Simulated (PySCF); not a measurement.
Species: C3H3FO3.
Atom-mapped SMILES: `[O:1]=[C:2]1[O:3][CH2:4][C@H:5]([F:6])[O:7]1` (hydrogens: H8, H9 on C4; H10 on C5)

Computed with PySCF at PBE0/pcSseg-1 and PBE0/def2-SVPD, non-relativistic, on one gas-phase PBE0-D3(BJ)/def2-SVP geometry that isn't relaxed in the solvent. The solvent is an IEF-PCM continuum (Bondi radii, 1.10 Å for H, scaled by 1.2). Specific hydrogen bonds and non-electrostatic terms are outside this model.

Gas phase at PBE0/pcSseg-1: HOMO -9.11 eV, LUMO 0.54 eV, dipole 4.92 D.

Problem. What does the continuum do to the energy, the frontier levels and the dipole at PBE0/pcSseg-1 in chloroform and acetone?

Solution. 
```tsv
solvent	ε	E(solvent) − E(gas) (kcal/mol)	polarisation term (kcal/mol)	distortion of the solute (kcal/mol)	HOMO (eV)	LUMO (eV)	dipole (D)
chloroform	4.711	-6.68	-7.61	0.93	-9.28	0.56	5.82
acetone	20.49	-8.92	-10.57	1.65	-9.30	0.54	6.11
```

The first energy column is the sum of the next two and covers electrostatics alone. From chloroform to acetone the lowering changes by a factor 1.33, Onsager's factor (ε − 1)/(2ε + 1) by 1.30 and ε itself by 4.3.

Problem. Which radius a makes the point-dipole formula ΔE = −[(ε − 1)/(2ε + 1)]·μ²/a³ give the value in acetone, with the gas-phase dipole?

Solution. μ = 1.936 au and |ΔE| = 0.01421 Eh give a = 2.63 Å; the farthest nucleus lies 2.69 Å from the centroid of the nuclei, so such a sphere wouldn't even hold the nuclei. The formula assumes a rigid point dipole at the centre of a sphere.

Problem. Which Hirshfeld charges (PBE0/pcSseg-1) respond most in acetone (means over atoms taken as equivalent)?

Solution. 
```json
{"atoms": "O1", "environment": "carbonate carbonyl oxygen", "gas (e)": "-0.258", "solvent (e)": "-0.301", "change": "-0.043"}
{"atoms": "H10", "environment": "methine hydrogen", "gas (e)": "+0.065", "solvent (e)": "+0.082", "change": "+0.017"}
{"atoms": "H8", "environment": "methylene hydrogen", "gas (e)": "+0.062", "solvent (e)": "+0.079", "change": "+0.017"}
{"atoms": "H9", "environment": "methylene hydrogen", "gas (e)": "+0.067", "solvent (e)": "+0.077", "change": "+0.010"}
{"atoms": "C4", "environment": "sp3 carbon bound to oxygen", "gas (e)": "+0.003", "solvent (e)": "+0.013", "change": "+0.010"}
{"atoms": "F6", "environment": "alkyl fluorine", "gas (e)": "-0.106", "solvent (e)": "-0.116", "change": "-0.010"}
{"atoms": "C5", "environment": "sp3 C–F carbon", "gas (e)": "+0.131", "solvent (e)": "+0.138", "change": "+0.007"}
{"atoms": "O7", "environment": "oxygen singly bound to a carbonyl carbon", "gas (e)": "-0.117", "solvent (e)": "-0.123", "change": "-0.006"}
```

Gas phase at PBE0/def2-SVPD: HOMO -9.24 eV, LUMO 0.17 eV, dipole 4.85 D.

Problem. What does the continuum do to the energy, the frontier levels and the dipole at PBE0/def2-SVPD in chloroform and acetone?

Solution. 
```
   solvent      ε  E(solvent) − E(gas) (kcal/mol)  polarisation term (kcal/mol)  distortion of the solute (kcal/mol)  HOMO (eV)  LUMO (eV)  dipole (D)
chloroform  4.711                           -6.37                         -7.39                                 1.02      -9.40       0.32        5.83
   acetone  20.49                           -8.54                        -10.38                                 1.84      -9.41       0.30        6.17
```

The atom shares or the degeneracy of the HOMO differ from the gas phase in chloroform and acetone, so that column needn't follow one orbital. The atom shares or the degeneracy of the LUMO differ from the gas phase in chloroform and acetone, so that column needn't follow one orbital.

Problem. How does the static polarisability (PBE0/def2-SVPD, frozen core, with the continuum's full static response) change?

Solution. 
```tsv
medium	isotropic (au)	principal values (au)	⟨r²⟩ of the electrons (bohr²)
gas	44.7	36.1, 41.9, 56.0	604.0
chloroform	52.8	42.5, 49.7, 66.2	604.3
acetone	55.8	45.2, 52.7, 69.6	604.4
```

The isotropic value in acetone is 1.25 times the gas-phase one; no cavity-field correction is applied. ⟨r²⟩ is taken about the centre of nuclear charge.

Wall times with 10 atoms in the input: PBE0/pcSseg-1 NMR shielding (3 runs), 9.9 to 21 s each; TDDFT PBE0/def2-SVPD (3 runs), 42 s to 2.1 min each. They ran on one thread (processor not recorded). The times give a sense of scale, and aren't a controlled comparison.
